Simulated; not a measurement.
Results of a calculation; reference values are marked as such.
Species: Th V. Configuration: [Rn]. Level of theory: scalar-relativistic Kohn-Sham, r2SCAN, spin-polarised, spherical densities, finite nucleus; meta-GGA in the generalised Kohn-Sham scheme; Fermi nuclear charge, rms radius 5.7848 fm (a radial shooting solver on a logarithmic mesh with Libxc functionals).

Local quantities along the radius. ELF = 1/(1 + alpha^2) is the electron localisation function; alpha = (tau - tau_W)/tau_unif compares the Pauli kinetic energy density with that of the uniform gas (summed over spins); r v_xc is r times the local exchange-correlation potential of spin up (hartree bohr, multiplicative part alone); 4 pi r^2 rho is in e/bohr; s = |grad rho|/(2 (3 pi^2)^(1/3) rho^(4/3)) is the reduced gradient. tau is taken from the large components.

r (bohr)     ELF    alpha    r v_xc  4 pi r^2 rho       s
0.0007491  1.000  0.01932   -0.1526         13.27   1.077
0.0009991  1.000  0.02138   -0.1763         19.64  0.9289
0.001343   0.999  0.02449   -0.2079         28.86  0.8138
0.001792   0.999  0.02908   -0.2465         41.09  0.7329
0.002409   0.999  0.03650   -0.2946         57.38  0.6775
0.003239   0.998  0.04895   -0.3515         77.04  0.6472
0.004319   0.995  0.07061   -0.4146         97.64  0.6407
0.005807   0.987   0.1140   -0.4865         116.5  0.6571
0.007746   0.960   0.2045   -0.5636         127.7  0.6933
0.01041    0.851   0.4185   -0.6351         127.7  0.7360
0.014      0.566   0.8758   -0.5846         118.7  0.7235
0.01867    0.346    1.376   -0.6113         113.9  0.5582
0.02511    0.419    1.177   -0.7257         129.0  0.3285
0.03349    0.662   0.7140   -0.9582         160.1  0.2899
0.04502    0.737   0.5967    -1.076         175.6  0.3945
0.06053    0.519   0.9631    -1.048         153.7  0.4753
0.08073    0.354    1.350   -0.9904         139.1  0.3020
0.1085     0.616   0.7897    -1.417         163.4  0.2178
0.1448     0.678   0.6885    -1.500         155.0  0.3948
0.1946     0.323    1.448    -1.259         105.7  0.4033
0.2617     0.531   0.9394    -1.634         112.2  0.1507
0.349      0.714   0.6337    -1.830         110.7  0.3506
0.4692     0.410    1.199    -1.426         59.52  0.5568
0.6259     0.431    1.148    -1.449         38.20  0.3362
0.8415     0.651   0.7315    -1.526         29.18  0.4760
1.131      0.378    1.283    -1.248         14.97  0.6325
1.509      0.533   0.9357    -1.286         9.046  0.5422
2.029      0.777   0.5364    -1.189         4.750  0.9332
2.706      0.560   0.8858   -0.7616         1.195   2.146
3.638      0.064    3.829  -0.01760       0.09810   6.671
4.891      0.001    41.54  -0.07073      0.002036   31.11

On this mesh the ELF has minima near r = 0.022, 0.081, 0.19, 0.54, 1.3 bohr, which separate the shells, and maxima near 0.045 (0.74), 0.13 (0.70), 0.35 (0.71), 0.84 (0.65), 2.0 (0.78).

Self-consistent cycle (total energy in hartree, residual of the potential): 1: -26400.42710, 2e+01; 2: -26426.13778, 1e+01; 3: -26434.02191, 1e+00; 4: -26434.22476, 6e-01; 5: -26434.24712, 7e-02; 6: -26434.26653, 5e-03; 7: -26434.26670, 5e-04; 8: -26434.26673, 2e-04; 9: -26434.26672, 1e-05; 10: -26434.26672, 6e-06.

Timing: the run behind this needed 0.33 s on one thread (processor not recorded).
